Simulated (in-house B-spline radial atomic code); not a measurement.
Ionisation energies along the 91-electron series, configuration [Rn] 5f5, as differences of self-consistent energies. NIST's values go from ground level to ground level; the uncertainty of those that are theory runs from under 0.1 % in few-electron ions to several per cent in heavy many-electron ones. Computed with a radial B-spline atomic code at the basis-set limit: non-relativistic Hartree-Fock, average of the configuration, point nuclei.

For ions that NIST doesn't list, the configuration is carried over from the isoelectronic series.

This level leaves out relativity, spin-orbit splitting included, which matters for heavy ions.

```csv
ion,configuration after,ionisation energy (eV),IE/(q+1)² (eV),-ε less Coulomb ΔSCF (eV),tabulated value (eV),tabulated kind,computed minus tabulated (eV)
Np2+,[Rn] 5f4,23.4,2.5963,2.5498,19.7,semi-empirical,3.7
Pu3+,[Rn] 5f4,40.1,2.5045,2.5059,35,semi-empirical,5.1
Am4+,[Rn] 5f4,58.6,2.3445,2.4747,50,tabulated theory,8.6
Cm5+,[Rn] 5f4,78.8,2.1897,1.8681,69.1,tabulated theory,9.7
Bk6+,[Rn] 5f4,100.6,2.0532,-,90,tabulated theory,10.6
Rf13+,[Rn] 5f4,292.4,1.4919,-,275,tabulated theory,17.4
Db14+,[Rn] 5f4,325.0,1.4447,-,307,tabulated theory,18.0
Sg15+,[Rn] 5f4,358.9,1.4021,-,339,tabulated theory,19.9
Bh16+,[Rn] 5f4,394.1,1.3636,-,374,tabulated theory,20.1
Hs17+,[Rn] 5f4,430.4,1.3285,-,409,tabulated theory,21.4
Mt18+,[Rn] 5f4,468.0,1.2964,-,445,tabulated theory,23.0
Ds19+,[Rn] 5f4,506.8,1.267,-,483,tabulated theory,23.8
Rg20+,[Rn] 5f4,546.8,1.2399,-,-,-,-
Cn21+,[Rn] 5f4,588.0,1.2148,-,-,-,-
Fl23+,[Rn] 5f4,673.9,1.1699,-,-,-,-
Mc24+,[Rn] 5f4,718.6,1.1497,-,-,-,-
Lv25+,[Rn] 5f4,764.5,1.1309,-,-,-,-
Ts26+,[Rn] 5f4,811.5,1.1132,-,-,-,-
Og27+,[Rn] 5f4,859.7,1.0966,-,-,-,-
```

Timing: 38 timed runs behind this took 0.08 to 0.17 s of wall time each (median 0.14 s), on one thread (processor not recorded).
